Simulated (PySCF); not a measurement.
All of these have the formula C3H9F2NSi2. Computed, not measured: TDDFT CAM-B3LYP/def2-SVPD, vertical, gas phase, core orbitals frozen in the response (PySCF 2.14.0, density-fitted response routines). Geometries: GFN2-xTB; one conformer of each isolated species. Triplets are in the Tamm–Dancoff approximation.

A. `F[SiH](F)/C=C/CN[SiH3]`
B. `C=C[Si@H](F)N[SiH2]CF`
C. `C=CC(F)(F)[SiH2][SiH2]N`

Lowest singlet levels (six at most, fewer where fewer were computed) with oscillator strengths:

1. 195 nm (f 0.016); 180 nm (f 0.017); 173 nm (f 0.186); 170 nm (f 0.255); 167 nm (f 0.048); 162 nm (f 0.002); T1 4.32 eV
2. 210 nm (f 0.032); 196 nm (f 0.288); 183 nm (f 0.052); 173 nm (f 0.022); 172 nm (f 0.010); 170 nm (f 0.024); T1 4.27 eV
3. 214 nm (f 0.003); 202 nm (f 0.003); 178 nm (f 0.249); 176 nm (f 0.072); 171 nm (f 0.051); 169 nm (f 0.048); T1 4.31 eV

Task: Which spectrum belongs to which structure?

Result: 1 = B, 2 = C, 3 = A.
- A: S1 at 5.79 eV, HOMO→LUMO (94%); Löwdin shares by element: HOMO nitrogen 54%, silicon 11% or more, carbon 8% or more, hydrogen 7% or more (atoms not listed hold the other 20%); LUMO carbon 62%, silicon 15% or more (atoms not listed hold the other 23%); HOMO -8.62 and LUMO 0.24 eV.
- B: S1 at 6.36 eV, HOMO→LUMO (74%), HOMO-3→LUMO (16%); Löwdin shares by element: HOMO nitrogen 50%, silicon 18%, hydrogen 7% or more (atoms not listed hold the other 25%); LUMO carbon 59% or more, silicon 12% or more, hydrogen 5% or more (atoms not listed hold the other 24%); HOMO -9.08 and LUMO 0.36 eV.
- C: S1 at 5.91 eV, HOMO→LUMO (70%), HOMO→LUMO+2 (21%); Löwdin shares by element: HOMO nitrogen 47%, silicon 21%, hydrogen 9% or more (atoms not listed hold the other 23%); LUMO carbon 33% or more, silicon 29% (atoms not listed hold the other 38%); HOMO -8.81 and LUMO 0.14 eV.
A and C have S1 within 0.12 eV of each other; their strongest listed levels stand at 6.95 eV (f 0.249) and 6.33 eV (f 0.288).

Timing: 3 timed runs behind this (TDDFT CAM-B3LYP/def2-SVPD; inputs of 17 atoms) took 2 to 2.9 min of wall time each, on one thread of Arm Neoverse N1 or Intel Xeon at 2.5 GHz. The hosts were shared with other jobs.
